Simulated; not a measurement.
The antimony ion Sb2+, configuration [Kr] 4d9.75 5s2 5p1 4f0.25 (fractional occupations, a model configuration). All-electron calculation, Dirac Kohn-Sham, BP86, spin-unpolarised, spherical densities, finite nucleus; open shells fill j = l - 1/2 first; Fermi nuclear charge, rms radius 4.6802 fm. Program: a radial shooting solver on a logarithmic mesh with Libxc functionals.

Normalised radial functions P(r) = r R(r) (large component), r in bohr:

r	4d3/2
0.005524	0.0004
0.007546	0.0008
0.01031	0.0018
0.01408	0.0042
0.01924	0.0095
0.0265	0.0213
0.0362	0.0452
0.04945	0.0913
0.06756	0.1726
0.0923	0.2970
0.1271	0.4534
0.1736	0.5684
0.2372	0.5284
0.3241	0.2251
0.4463	-0.3280
0.6097	-0.8621
0.833	-1.0850
1.138	-0.9136
1.555	-0.5493
2.141	-0.2268
2.925	-0.0617
3.996	-0.0093
5.459	-0.0006
7.458	0.0000
10.27	0.0000
14.03	0.0000
19.17	0.0000

4d3/2: eigenvalue -55.437 eV, 1 radial node at r = 0.373 bohr, <r> = 1.01 bohr, 90 % of the charge inside 1.56 bohr.

Run time: the calculation behind this needed 0.13 s of wall time on one thread of Arm Neoverse V2. The host was shared, so the time is rough.
